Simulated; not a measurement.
Species: Lu2+. Configuration: [Kr] 4d10 4f14 5s1 5p6 6s1 5f1 (not the ground configuration). All-electron calculation, non-relativistic Kohn-Sham, TPSS, spin-unpolarised, spherical densities, point nucleus; meta-GGA in the generalised Kohn-Sham scheme; relativity is left out, which matters for an element this heavy. Program: a radial shooting solver on a logarithmic mesh with Libxc functionals.

Radial electron density D(r) = 4 pi r^2 rho(r):

```
   r/bohr * D(r) (the largest magnitude, 123, reaches the edge; | marks zero)
 0.001568 |  *
 0.002159 |    *
 0.002973 |       *
 0.004095 |            *
 0.005639 |                    *
 0.007765 |                            *
  0.01069 |                                    *
  0.01473 |                                        *
  0.02028 |                                      *
  0.02793 |                                    *
  0.03846 |                                        *
  0.05297 |                                                   *
  0.07294 |                                                      *
   0.1005 |                                             *
   0.1383 |                                              *
   0.1905 |                                                *
   0.2623 |                               *
   0.3613 |                          *
   0.4975 |                             *
   0.6852 |                *
   0.9436 |       *
    1.299 |   *
    1.789 | *
    2.464 *
    3.394 *
    4.674 *
    6.436 *
    8.863 *
    12.21 *
```

D(r) has 4 maxima, at r = 0.0158, 0.0657, 0.172, 0.459 bohr, and minima at 0.0282, 0.115, 0.326 bohr, inside which lie 1.96, 11.41, 30.06 electrons.

Time and hardware: the calculation behind this needed 0.18 s (wall time) on one thread (processor not recorded).
